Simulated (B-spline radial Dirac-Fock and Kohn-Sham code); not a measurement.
Method: multi-electron Dirac-Fock with separately optimised hole states, Breit and Lamb-shift corrections added in first order. Computed with a radial B-spline solver. Electron correlation is not included.

**Question.** Identify the element and charge state from the binding energies below (tabulated ground configuration; the least bound level is included).

| level | binding energy (eV) |
| --- | --- |
| 1s | 155113.1 |
| 2s | 34969.7 |
| 2p1/2 | 34036.9 |
| 2p3/2 | 27576.9 |
| 3p1/2 | 12580.1 |
| 3p3/2 | 10939.7 |
| 3d | 10195.8 |

**Answer.** No⁷⁶⁺: Z = 102 with 26 electrons, [Ar] 3d8. The hydrogen-like estimate √(E/Ry) = 106.8 for the K level lies 4.8 above Z (screening lowers it, relativity raises it); the outermost level, at 10195.8 eV, fixes the charge.

**Question.** Identify the element and charge state from the binding energies below (tabulated ground configuration; the least bound level is included).

| level | binding energy (eV) |
| --- | --- |
| K | 15700.8 |
| L1 | 2568.0 |
| L2 | 2363.4 |
| L3 | 2303.3 |
| M1 | 748.5 |
| M3 | 660.5 |
| M4,5 | 546.5 |

**Answer.** Rb¹⁵⁺: Z = 37 with 22 electrons, [Ar] 3d4. The hydrogen-like estimate √(E/Ry) = 34.0 for the K level lies 3.0 below Z; the outermost level, at 546.5 eV, fixes the charge.

**Question.** Identify the element and charge state from the binding energies below (tabulated ground configuration; the least bound level is included).

```
level  binding energy (eV)
   1s              25267.8
   2s               4508.0
2p1/2               4234.0
2p3/2               4075.4
   3s               1450.9
3p1/2               1341.8
   3d               1141.5
```

**Answer.** Pd²³⁺: Z = 46 with 23 electrons, [Ar] 3d5. The hydrogen-like estimate √(E/Ry) = 43.1 for the K level lies 2.9 below Z (screening lowers it, relativity raises it); the outermost level, at 1141.5 eV, fixes the charge.

**Question.** Identify the element and charge state from the binding energies below (tabulated ground configuration; the least bound level is included).

```
level  binding energy (eV)
   M1               4956.2
   M4               3489.0
   N2               1414.7
   N4               1022.4
   N6                687.6
   N7                680.5
 O2,3                544.2
```

**Answer.** Rn²⁰⁺: Z = 86 with 66 electrons, [Kr] 4d10 4f14 5s2 5p4.

**Question.** Identify the element and charge state from the binding energies below (tabulated ground configuration; the least bound level is included).

```csv
level,binding energy (eV)
1s,65466.8
2s,12979.3
2p1/2,12462.7
2p3/2,11351.8
3s,4482.0
3p1/2,4259.4
3d5/2,3590.5
```

**Answer.** Lu⁴³⁺: Z = 71 with 28 electrons, [Ar] 3d10. The hydrogen-like estimate √(E/Ry) = 69.4 for the K level lies 1.6 below Z (screening lowers it, relativity raises it); the outermost level, at 3590.5 eV, fixes the charge.
